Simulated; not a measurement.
All-electron atom: Pa XII in [Kr] 4d10 4f14 5s2 5p5.75 5d10 6s2 6d0.25 (fractional occupations, a model configuration).

Calculated with a radial shooting solver on a logarithmic mesh with Libxc functionals: scalar-relativistic Kohn-Sham, PBE, spin-polarised, spherical densities, point nucleus; open shells are filled with parallel spins first (spin-orbit coupling, left out, can overturn this in heavy ions).

Energy parts (eV):
part                       energy
total                  -739479.78
kinetic                 867033.69
electron-nucleus      -1856679.67
Hartree                 262600.36
exchange-correlation    -12434.16

Orbitals (lengths in bohr, moments of r in powers of bohr; <r^-3> diverges for s and p1/2):
orbital  occ.  eigenvalue (eV)       <r^4>  <r^-3>
1s up       1        -113219.6   2.068e-07       -
1s down     1        -113219.6   2.068e-07       -
2s up       1        -21213.17  0.00002849       -
2s down     1        -21213.13  0.00002849       -
2p up       3        -17704.42  0.00002573   45390
2p down     3        -17704.36  0.00002573   45390
3s up       1        -5457.074    0.001006       -
3s down     1        -5457.028    0.001006       -
3p up       3        -4480.778    0.001194   10960
3p down     3        -4480.727    0.001194   10960
3d up       5        -3622.488   0.0009206    1229
3d down     5        -3622.434   0.0009206    1229
4s up       1        -1500.626     0.02046       -
4s down     1        -1500.547     0.02046       -
4p up       3        -1181.550     0.02832    2868
4p down     3        -1181.471     0.02831    2867
4d up       5        -856.5184     0.03572   292.5
4d down     5        -856.4293     0.03570   292.5
4f up       7        -510.3905     0.04189   64.99
4f down     7        -510.2918     0.04185   65.00
5s up       1        -452.8214      0.3664       -
5s down     1        -452.4784      0.3665       -
5p up       3        -353.7524      0.5867   683.4
5p down  2.75        -353.4106      0.5870   683.3
5d up       5        -247.3112       1.093   58.79
5d down     5        -246.9955       1.094   58.75
5f up       0        -146.1267       3.333   8.429
5f down     0        -145.8225       3.324   8.428
6s up       1        -184.5604       5.464       -
6s down     1        -184.2467       5.453       -
6p up       0        -153.1253       9.039   182.5
6p down     0        -152.7599       9.005   183.0
6d up    0.25        -117.6777       18.00   15.91
6d down     0        -117.2373       17.80   15.99
7s up       0        -101.8969       46.60       -
7s down     0        -101.2125       45.88       -
7d up       0         -71.6731       129.6   7.520

The highest occupied level is 6d up at -117.68 eV. The configuration is held as typed, so some empty levels lie below it. Spin moment in Bohr magnetons: 0.5. Summed over all electrons, <r^2> = 23.53 bohr^2, which gives a Langevin (diamagnetic) susceptibility term of -18.6 x 10^-6 cm^3/mol. The density falls to 0.001 e/bohr^3 at r = 2.64 bohr.

The calculation behind this took 0.36 s of wall time on one thread of Arm Neoverse V2. The host was shared, so the time is rough.
